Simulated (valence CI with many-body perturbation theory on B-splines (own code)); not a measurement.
Ds⁶¹⁺: calculated level list

Level of theory: valence CI with perturbative core correlation (CI+MBPT): three valence electrons over a frozen Dirac-Fock core [Kr] 4d10, radial functions for each j: 8 s, 8 p, 9 d, 9 f, 6 g, 3 h, 2 i, with the one-electron correlation potential Σ1 (screened to all orders), the two-electron term Σ2, the three-electron term Σ3, Breit, model QED; selected single and double excitations, second order for the rest, scaled by the run's own slope (own B-spline code, finite nucleus).

The last digits are not significant, and no measured levels were compared; by estimate large intervals hold to a few tenths of a per cent, small ones and those within an open d or f shell to about a per cent. Core correlation moves these levels by up to 11000 cm⁻¹, and in measured spectra 5 to 20 % of such shifts remained as error; rates that hang on mixing are uncertain with them. Only levels of the ground parity were solved; by the run's estimate the other parity begins above the list, which can be wrong where configurations are misplaced. The start configuration was taken from a lighter ion of the sequence.

Levels 1 to 41 of 41, with energies above the lowest level, (4f5/2^3) J=9/2. "Leading %" is the weight of the configuration and term that name the level; weights of strongly mixed levels are sums over their largest components and can fall short. In the jj column 3d3/2^4 stands for four electrons in 3d with j = 3/2.

```csv
No.,Configuration,Term,J,E (eV),Leading %,Second component,g,Leading jj
1,4f3,4I°,9/2,0.00,55,36 % 4f3 2H°,0.820,4f5/2^3 (99 %)
2,4f3,2D°,3/2,9.90,46,30 % 4f3 4F°,0.814,4f5/2^3 (99 %)
3,4f3,2F°,5/2,16.43,40,38 % 4f3 4G°,0.814,4f5/2^3 (98 %)
4,4f3,4I°,11/2,38.22,84,14 % 4f3 2H°,0.975,4f5/2^2 4f7/2 (100 %)
5,4f3,2G°,9/2,43.14,35,33 % 4f3 4I°,0.984,4f5/2^2 4f7/2 (99 %)
6,4f3,2K°,13/2,46.93,60,26 % 4f3 4I°,0.987,4f5/2^2 4f7/2 (98 %)
7,4f3,4F°,5/2,47.12,63,23 % 4f3 2D°,0.999,4f5/2^2 4f7/2 (100 %)
8,4f3,4S°,3/2,47.51,34,33 % 4f3 4F°,1.231,4f5/2^2 4f7/2 (99 %)
9,4f3,2G°,7/2,47.54,54,24 % 4f3 4G°,0.978,4f5/2^2 4f7/2 (100 %)
10,4f3,2L°,15/2,51.35,53,38 % 4f3 2K°,1.001,4f5/2^2 4f7/2 (98 %)
11,4f3,4G°,7/2,52.33,56,21 % 4f3 2F°,1.062,4f5/2^2 4f7/2 (98 %)
12,4f3,4D°,5/2,54.86,38,30 % 4f3 2D°,1.071,4f5/2^2 4f7/2 (99 %)
13,4f3,4D°,1/2,54.92,66,34 % 4f3 2P°,0.211,4f5/2^2 4f7/2 (100 %)
14,4f3,4D°,3/2,55.02,42,37 % 4f3 2D°,1.030,4f5/2^2 4f7/2 (98 %)
15,4f3,2I°,11/2,55.27,45,43 % 4f3 2H°,1.026,4f5/2^2 4f7/2 (99 %)
16,4f3,2H°,9/2,59.43,40,33 % 4f3 2G°,1.046,4f5/2^2 4f7/2 (95 %)
17,4f3,2F°,7/2,74.89,43,34 % 4f3 4D°,1.176,4f5/2^2 4f7/2 (92 %)
18,4f3,4I°,13/2,80.14,74,24 % 4f3 2K°,1.056,4f5/2 4f7/2^2 (98 %)
19,4f3,2H°,9/2,85.45,41,36 % 4f3 4F°,1.065,4f5/2 4f7/2^2 (99 %)
20,4f3,4I°,15/2,86.76,46,38 % 4f3 2L°,1.070,4f5/2 4f7/2^2 (95 %)
21,4f3,2H°,11/2,86.92,63,21 % 4f3 4G°,1.096,4f5/2 4f7/2^2 (98 %)
22,4f3,4F°,7/2,87.28,52,40 % 4f3 2G°,1.071,4f5/2 4f7/2^2 (99 %)
23,4f3,4S°,3/2,88.72,42,29 % 4f3 2D°,1.293,4f5/2 4f7/2^2 (99 %)
24,4f3,2D°,5/2,91.73,66,23 % 4f3 4F°,1.162,4f5/2 4f7/2^2 (99 %)
25,4f3,4G°,9/2,91.79,53,28 % 4f3 2H°,1.111,4f5/2 4f7/2^2 (98 %)
26,4f3,2P°,1/2,94.23,66,34 % 4f3 4D°,0.430,4f5/2 4f7/2^2 (100 %)
27,4f3,2I°,11/2,94.39,39,31 % 4f3 4G°,1.071,4f5/2 4f7/2^2 (99 %)
28,4f3,2I°,13/2,94.87,84,16 % 4f3 2K°,1.044,4f5/2 4f7/2^2 (100 %)
29,4f3,2L°,17/2,95.97,100,,1.048,4f5/2 4f7/2^2 (100 %)
30,4f3,2D°,3/2,97.12,45,42 % 4f3 4D°,0.995,4f5/2 4f7/2^2 (99 %)
31,4f3,2F°,5/2,98.78,47,29 % 4f3 4D°,0.962,4f5/2 4f7/2^2 (99 %)
32,4f3,4D°,7/2,100.81,44,29 % 4f3 2F°,1.209,4f5/2 4f7/2^2 (92 %)
33,4f3,2G°,9/2,104.65,70,25 % 4f3 2H°,1.052,4f5/2 4f7/2^2 (96 %)
34,4f3,2G°,7/2,108.37,46,44 % 4f3 2F°,1.032,4f5/2 4f7/2^2 (96 %)
35,4f3,2F°,5/2,120.17,68,24 % 4f3 2D°,0.949,4f5/2 4f7/2^2 (90 %)
36,4f3,2K°,15/2,124.56,46,45 % 4f3 4I°,1.106,4f7/2^3 (97 %)
37,4f3,2G°,9/2,129.28,49,28 % 4f3 4F°,1.121,4f7/2^3 (98 %)
38,4f3,2H°,11/2,132.67,50,36 % 4f3 4G°,1.122,4f7/2^3 (98 %)
39,4f3,2D°,3/2,133.42,43,39 % 4f3 2P°,1.109,4f7/2^3 (99 %)
40,4f3,2F°,5/2,144.11,44,40 % 4f3 2D°,1.054,4f7/2^3 (90 %)
41,4f3,2F°,7/2,149.28,61,20 % 4f3 2G°,1.114,4f7/2^3 (96 %)
```

The ionisation energy to 4f2 3H_4 of the next ion comes out as 3916.2 eV. All 41 levels together are meant to be complete up to 155.25 eV.

The run behind this needed 80 s of wall time on one thread of Intel Xeon at 2.3 GHz. The host was shared with other jobs.
